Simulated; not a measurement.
Problem. The radon ion Rn2+, configuration [Hg] 6p4 (the NIST ground configuration). All-electron calculation, Dirac Kohn-Sham, PBEsol, spin-unpolarised, spherical densities, finite nucleus; open shells fill j = l - 1/2 first; Fermi nuclear charge, rms radius 5.6915 fm. Program: a radial shooting solver on a logarithmic mesh with Libxc functionals. Some entries of the table are withheld. Estimate them.

orbital,occ.,eigenvalue (hartree),<r> (bohr)
1s1/2,2,-3614.006,0.01505
2s1/2,2,-658.1144,0.06255
2p1/2,2,-633.6351,0.05103
2p3/2,4,-532.6117,0.06046
3s1/2,2,-161.9079,0.1626
3p1/2,2,-150.7102,0.1533
3p3/2,4,-127.8641,0.1704
3d3/2,4,-109.5311,(1)
3d5/2,6,-104.7458,(2)
4s1/2,2,-39.11599,0.3566
4p1/2,2,(3),0.3564
4p3/2,4,(4),0.3917
4d3/2,4,(5),(6)
4d5/2,6,(7),(8)
4f5/2,6,-8.78766,0.4044
4f7/2,8,-8.52884,0.4102
5s1/2,2,(9),0.7696
5p1/2,2,-6.28370,(10)
5p3/2,4,-5.07861,(11)
5d3/2,4,-2.49506,1.055
5d5/2,6,-2.33165,1.090
6s1/2,2,-1.47168,1.812
6p1/2,2,-1.02560,2.079
6p3/2,2,-0.86478,2.321

Solution. 
(1) 3d3/2 <r> (bohr): 0.1475
(2) 3d5/2 <r> (bohr): 0.1526
(3) 4p1/2 eigenvalue (hartree): -34.16578
(4) 4p3/2 eigenvalue (hartree): -28.41956
(5) 4d3/2 eigenvalue (hartree): -20.36985
(6) 4d3/2 <r> (bohr): 0.3925
(7) 4d5/2 eigenvalue (hartree): -19.29901
(8) 4d5/2 <r> (bohr): 0.4035
(9) 5s1/2 eigenvalue (hartree): -8.08185
(10) 5p1/2 <r> (bohr): 0.8111
(11) 5p3/2 <r> (bohr): 0.8953

Run time: the calculation behind this took 0.23 s of wall time on one thread (processor not recorded).
